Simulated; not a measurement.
Values are calculated unless marked as measured or tabulated.
The radon ion Rn3+, 83 electrons, occupied as [Xe] 4f12 5d10 6s2 6p5 (not the ground configuration).

Code: a radial shooting solver on a logarithmic mesh with Libxc functionals. Model: scalar-relativistic Kohn-Sham, PBEsol, spin-polarised, spherical densities, point nucleus; open shells are filled with parallel spins first (spin-orbit coupling, left out, can overturn this in heavy ions).

Energy parts (hartree):
total: -23531.0717
kinetic: 27009.7746
electron-nucleus: -58859.8428
Hartree: 8728.6592
exchange-correlation: -409.6627

Orbitals (lengths in bohr, moments of r in powers of bohr; <r^-3> diverges for s and p1/2; r(max) is where P^2 peaks; r(90%) holds 90 % of the orbital's charge):
orbital  occ.  eigenvalue (hartree)  <r^-3>    r(max)  r(90%)      <r>
1s up       1             -3627.223       -  0.009118  0.0277  0.01503
1s down     1             -3627.222       -  0.009118  0.0277  0.01503
2s up       1             -663.1030       -   0.05340  0.0985  0.06324
2s down     1             -663.0987       -   0.05340  0.0985  0.06324
2p up       3             -562.5605   35840   0.04491  0.0948  0.05801
2p down     3             -562.5564   35840   0.04491  0.0948  0.05801
3s up       1             -165.1985       -    0.1508   0.239   0.1632
3s down     1             -165.1230       -    0.1507   0.239   0.1631
3p up       3             -136.7844    8467    0.1520   0.248   0.1660
3p down     3             -136.7061    8473    0.1520   0.248   0.1660
3d up       5             -109.6030   993.8    0.1239   0.233   0.1506
3d down     5             -109.5421   994.6    0.1239   0.233   0.1506
4s up       1             -41.61133       -    0.3366   0.507   0.3548
4s down     1             -41.49588       -    0.3366   0.507   0.3549
4p up       3             -32.23825    2182    0.3564   0.547   0.3790
4p down     3             -32.12900    2178    0.3565   0.548   0.3791
4d up       5             -21.99618   231.6    0.3601   0.584   0.3941
4d down     5             -21.88980   231.1    0.3602   0.584   0.3944
4f up       7             -10.90216   50.33    0.3162   0.616   0.3959
4f down     5             -10.78814   50.19    0.3165   0.618   0.3967
5s up       1              -9.47389       -    0.7069    1.06   0.7494
5s down     1              -9.43713       -    0.7079    1.06   0.7506
5p up       3              -6.61861   489.7    0.7817    1.20   0.8411
5p down     3              -6.59152   486.9    0.7829    1.20   0.8424
5d up       5              -3.43131   40.66    0.8951    1.47    1.006
5d down     5              -3.41072   40.49    0.8968    1.47    1.007
6s up       1              -2.11220       -     1.541    2.38    1.678
6s down     1              -2.08232       -     1.539    2.38    1.677
6p up       3              -1.43589   79.00     1.825    2.87    2.014
6p down     2              -1.40503   78.75     1.825    2.89    2.021

The highest occupied level is 6p down at -38.233 eV. Summed over all electrons, <r^2> = 52.37 bohr^2, which gives a Langevin (diamagnetic) susceptibility term of -41.5 x 10^-6 cm^3/mol. The density falls to 0.001 e/bohr^3 at r = 3.75 bohr.

Run time: the run behind this took 0.38 s on one thread (processor not recorded).
